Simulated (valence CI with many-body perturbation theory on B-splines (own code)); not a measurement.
**Bh44+: key properties**

Calculated by valence CI with perturbative core correlation (CI+MBPT): three valence electrons over a frozen Dirac-Fock core [Kr] 4d10 4f14, a basis of 11 s, 11 p, 9 d, 7 f, 5 g, 2 h, 1 i functions for each j, with the one-electron correlation potential Σ1, the two-electron term Σ2, the three-electron term Σ3, Breit, model QED; selected CI, second order for the rest (own B-spline code, finite nucleus).

No measured spectrum was set against this ion. As an estimate, large intervals hold to a few tenths of a per cent, small ones and those within an open d or f shell to about a per cent. The list stops below the first excitations out of the core. The start configuration was taken from a lighter ion of the sequence.

Levels are named by their leading jj configuration (3d3/2^4 stands for four electrons in 3d with j = 3/2), which in mixed levels can hold well under half, so a name can repeat and another be missing.

Rates and lifetimes use the calculated energies. Strong lines usually hold to 10 to 20 %, long lifetimes can be off by a factor of two.

(1) What is the ground level?

(2) How well does LS coupling describe the low levels?

(3) Where does the other parity begin?

(4) What is the ionisation energy?

(5) Among levels below 336.80 eV, which E1 lines absorb most strongly from the ground level?

(6) Name the longest-lived excited levels whose lifetime is computed, and their main decay.

## Answers

(1) (5s^2 5p1/2) J=1/2, composition 100 % 5s2.5p 2P°, g = 0.659.

(2) Among the lowest 7 levels the leading LS term, summed over configurations, holds 76 % on average. For single configurations the figures are 75 % in LS and 99 % in jj coupling. Terms mix most in the J = 1/2 level at 101.32 eV, where the leading one holds 50 %.

(3) At (5s 5p1/2^2) J=1/2, 101.32 eV.

(4) 1937.6 eV.

(5) to (5s 5p1/2 5p3/2) J=3/2 at 4.046 nm, f = 0.893; to (5s 5p1/2 5p3/2) J=1/2 at 4.037 nm, f = 0.668; to (5s 5p1/2^2) J=1/2 at 12.24 nm, f = 0.127.

(6) (5s^2 5p3/2) J=3/2 at 200.63 eV lives 7.17 ns, mostly by E1 to (5s 5p1/2^2) J=1/2.

Timing: the calculation behind this took 46 s of wall time on one thread of AMD EPYC 9B45 (Zen 5). The host was shared, so the time is rough.
